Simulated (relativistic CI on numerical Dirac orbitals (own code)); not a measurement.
**Md2+: 6p photoemission**

Computed with this model: Dirac-Coulomb-Breit CI, separate exchange-only KLI orbitals for each configuration, QED by a radiative potential, valence Slater integrals scaled by 0.9, multiplet model of photoemission in the sudden approximation; configurations [Rn] 5f13 → [Xe] 4f14 5d10 5f13 6s2 6p5; 80 K; Lorentzian 1.12 eV and Gaussian 0.5 eV FWHM. Energies are those of the free ion, without screening or charge transfer. The energies are binding energies and can lie tens of eV above those of solids. S is read from ⟨S²⟩ = S(S + 1).

free ion: ground-state S = 0.50, centroid 46.99 eV. Peaks (eV, height): 41.0 (100), 58.2 (53).

Strongest unbroadened transitions for free ion:

```json
{"Energy (eV)": "40.95", "Relative strength": "61.9"}
{"Energy (eV)": "41.01", "Relative strength": "77.2"}
{"Energy (eV)": "41.08", "Relative strength": "100.0"}
{"Energy (eV)": "42.67", "Relative strength": "1.7"}
{"Energy (eV)": "42.75", "Relative strength": "45.3"}
{"Energy (eV)": "44.04", "Relative strength": "4.9"}
{"Energy (eV)": "58.00", "Relative strength": "63.6"}
{"Energy (eV)": "58.49", "Relative strength": "81.5"}
{"Energy (eV)": "59.30", "Relative strength": "0.0"}
{"Energy (eV)": "60.80", "Relative strength": "0.1"}
```
